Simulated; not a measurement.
System: C2H3Si, charge 0, doublet. C2H3Si (SMILES [C]#C[SiH3], doublet).
B3LYP-D3(BJ)/def2-TZVP minimum from the program:
```
Si
H 1 1.4774
H 1 1.4774 2 110.10
H 1 1.4774 2 110.10 3 121.57
C 1 1.8304 2 108.84 3 -119.21
C 5 1.2118 3 148.78 1 180.00
```
Charge 0, spin multiplicity 2.

Total energies in aug-cc-pV(D+d)Z, 15 correlated electrons, 7 frozen orbitals. Open shells are spin-unrestricted; no spin-orbit coupling. Cores are frozen in correlated methods. No relativity. The UHF reference of C2H3Si ([C]#C[SiH3], doublet) is spin-contaminated (<S^2> up to 0.41 over the pure value in the sets run).

| method | program | energy (Eh) | minus CCSDT(Q) (mEh) |
|---|---|---|---|
| HF | unnamed code | -366.28031 | 378.31 |
| MP2 | unnamed code | -366.58263 | 75.99 |
| CCSD | unnamed code | -366.63976 | 18.86 |
| CCSD(T) | unnamed code | -366.65492 | 3.70 |
| CCSDT(Q) | unnamed code | -366.65862 | 0.00 |

Rough core times of the program's runs on a shared machine: CCSD(T) 2 min, CCSDT(Q) 40 min.
